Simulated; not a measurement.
Calculated with an electronic-structure code (gas phase, PBE0-D4/def2-TZVP geometries, no zero-point term in ΔE). CBS: MP2 limit from def2 TZ/QZ plus the TZ coupled-cluster correction, frozen cores. DFT in def2-TZVPP. B3LYP here is the variant with VWN-RPA as its local correlation; programs differ in this. HSE06 is defined as in plane-wave codes. Elements past krypton have def2 core potentials. For Ge, I outer-core shells are correlated without core-valence functions, which leaves a few kJ/mol of doubt a bond. Scalar relativity is left out up to krypton. One conformer a species, not always the lowest.

Reaction (germylene formation by 1,1-elimination): `C[O][GeH2][I]` → `C[O][GeH]` + HI

Is it downhill or uphill in electronic energy at CCSD(T)/CBS, and by how much? (Estimate.)

Computed: Uphill: ΔE = +1.87 eV.

What do these levels give: BLYP-D4, r2SCANh-D4, BHLYP-D4, ωB97X-V, revPBE, B3LYP, HSE06, HF/def2-TZVPP, CCSD/def2-TZVPP, HF/def2-QZVPP, SCS-MP2/def2-QZVPP, CCSD/CBS(def2)? (Estimate.)

The program gave: BLYP-D4 1.44, r2SCANh-D4 1.99, BHLYP-D4 1.90, ωB97X-V 1.92, revPBE 1.51, B3LYP 1.54, HSE06 1.87, HF/def2-TZVPP 1.85, CCSD/def2-TZVPP 1.88, HF/def2-QZVPP 1.85, SCS-MP2/def2-QZVPP 1.95, CCSD/CBS(def2) 1.86 eV.

Largest T1 diagnostic among the species: 0.016.

At CCSD(T), def2-SVP lies −0.11 eV from the extrapolated value and def2-TZVPP +0.02 eV. Leaving LDA and LC-ωPBE aside and taking each functional with its dispersion term where it has one, the values, not all of them listed here, spread over 0.65 eV, from BLYP-D4 to PBE-QIDH. LDA lies +0.31 eV from PBE without D4. From PBE to PBE0 (25 % exact exchange), in def2-TZVPP and without D4, ΔE moves by +0.22 eV.

Wall-clock times of runs on species here (2 to 9 atoms): BLYP-D4/def2-TZVPP single point (3 runs), 0.3 to 5.5 s each on 2 to 4 threads; CCSD(T)/def2-QZVPP single point, 2.6 s on 2 threads; PBE0-D4/def2-TZVP relaxation (3 runs), 2 to 74 s each on 2 to 4 threads; PBE0-D4/def2-TZVP vibrational analysis (3 runs), 3.6 s to 6.6 min each on 2 to 4 threads. The processor was AMD EPYC 7571 (where recorded). Some hosts were shared with other jobs. The program was a development build.
